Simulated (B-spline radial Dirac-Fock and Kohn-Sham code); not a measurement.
Cf⁴⁺: photoemission with 3320 eV photons

System: the Cf⁴⁺ ion in the configuration [Rn] 5f8.

Model: independent-particle photoionisation in a Dirac-Hartree-Slater potential with a Latter tail, all multipoles, thresholds from Dirac-Fock ΔSCF. Program: a B-spline atomic structure program. The asymmetry parameter β is from the dipole term alone. Kinetic energies are from the vacuum level. Open shells are spread statistically over j, without multiplet splitting.

```csv
subshell,electrons,binding (eV),kinetic (eV),σ (kb),β
4s,2,1877.2,1442.8,10.3,1.54
4p1/2,2,1686.2,1633.8,11.7,1.41
4p3/2,4,1353.0,1967.0,38.1,1.38
4d3/2,4,1052.1,2267.9,48.7,1.18
4d5/2,6,992.3,2327.7,68.3,1.32
4f5/2,6,594.3,2725.7,39.2,1.08
4f7/2,8,578.4,2741.6,48.7,1.07
5s,2,477.3,2842.7,3.35,1.62
5p1/2,2,397.8,2922.2,3.65,1.63
5p3/2,4,314.3,3005.7,10.1,1.54
5d3/2,4,195.1,3124.9,10.1,1.34
5d5/2,6,182.5,3137.5,13.9,1.42
5f5/2,3.43,55.39,3264.6,2.65,1.12
5f7/2,4.57,53.57,3266.4,3.23,1.10
6s,2,109.8,3210.2,0.752,1.64
6p1/2,2,82.91,3237.1,0.721,1.67
6p3/2,4,67.32,3252.7,1.79,1.57
```

Branching ratios of the spin-orbit partners (statistical value in brackets): 4p 3.25 (2.00), 4d 1.40 (1.50), 4f 1.24 (1.33), 5p 2.76 (2.00), 5d 1.37 (1.50), 5f 1.22 (1.33), 6p 2.48 (2.00).

Run: 11 s of CPU time on 1 thread of Neoverse-N1 (shared host), peak memory 0.53 GiB.

Values without a named source are computed, but for edge energies of neutral atoms, which are taken from tables.
